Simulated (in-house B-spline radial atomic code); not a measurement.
Orbital energies and mean radii along the 24-electron series, configuration 1s2 2s2 2p6 3s2 3p6 3d3/2(4) 3d5/2(2). The effective charge is n√(-2ε), a non-relativistic measure. Computed with a radial B-spline atomic code at the basis-set limit: Dirac-Hartree-Fock, jj configuration that fills j = l - 1/2 first, finite nuclei.

For ions that NIST doesn't list, the configuration is carried over from the isoelectronic series.

| ion | Z | energy of 3d3/2 (Eh) | mean radius of 3d3/2 (bohr) | energy of 3s1/2 (Eh) | mean radius of 3s1/2 (bohr) | energy of 3p3/2 (Eh) | mean radius of 3p3/2 (bohr) | energy of 3p1/2 (Eh) | mean radius of 3p1/2 (bohr) | effective charge of 3d3/2 |
| --- | --- | --- | --- | --- | --- | --- | --- | --- | --- | --- |
| No78+ | 102 | -397.17 | 0.11178 | -492.41 | 0.12137 | -415.62 | 0.13125 | -478.76 | 0.11286 | 84.552 |
| Lr79+ | 103 | -407.11 | 0.11038 | -506.21 | 0.11949 | -425.81 | 0.12967 | -492.36 | 0.11103 | 85.604 |
| Rf80+ | 104 | -417.18 | 0.10901 | -520.33 | 0.11764 | -436.14 | 0.12813 | -506.26 | 0.10922 | 86.656 |
| Db81+ | 105 | -427.39 | 0.10767 | -534.76 | 0.11581 | -446.6 | 0.12661 | -520.49 | 0.10745 | 87.71 |
| Sg82+ | 106 | -437.73 | 0.10636 | -549.52 | 0.11402 | -457.19 | 0.12513 | -535.04 | 0.1057 | 88.764 |
| Bh83+ | 107 | -448.2 | 0.10508 | -564.61 | 0.11225 | -467.93 | 0.12368 | -549.94 | 0.10397 | 89.82 |
| Hs84+ | 108 | -458.81 | 0.10382 | -580.04 | 0.1105 | -478.8 | 0.12225 | -565.19 | 0.10226 | 90.877 |
| Mt85+ | 109 | -469.56 | 0.10259 | -595.81 | 0.10878 | -489.8 | 0.12085 | -580.8 | 0.10058 | 91.935 |
| Ds86+ | 110 | -480.44 | 0.10138 | -611.94 | 0.10709 | -500.95 | 0.11948 | -596.79 | 0.098917 | 92.994 |
| Rg87+ | 111 | -491.46 | 0.10019 | -628.47 | 0.10541 | -512.23 | 0.11814 | -613.17 | 0.097273 | 94.055 |
| Cn88+ | 112 | -502.62 | 0.099028 | -645.38 | 0.10376 | -523.66 | 0.11682 | -629.97 | 0.095649 | 95.116 |
| Fl90+ | 114 | -525.35 | 0.096767 | -680.43 | 0.10051 | -546.92 | 0.11426 | -664.86 | 0.092451 | 97.244 |
| Mc91+ | 115 | -536.93 | 0.095668 | -698.61 | 0.098917 | -558.76 | 0.11301 | -682.99 | 0.090875 | 98.309 |
| Lv92+ | 116 | -548.64 | 0.094589 | -717.21 | 0.097343 | -570.75 | 0.11178 | -701.61 | 0.089315 | 99.376 |
| Ts93+ | 117 | -560.5 | 0.09353 | -736.3 | 0.095784 | -582.87 | 0.11058 | -720.74 | 0.087768 | 100.44 |
| Og94+ | 118 | -572.49 | 0.092489 | -755.87 | 0.094242 | -595.14 | 0.1094 | -740.4 | 0.086233 | 101.51 |

**Question.** How does the screening of 3d3/2 change?

**Answer.** Z less the effective charge goes from 17.45 at Z = 102 to 16.49 at Z = 118.

Cost: 16 timed runs behind this needed 0.22 to 0.74 s of wall time each (median 0.35 s), on one thread (processor not recorded).
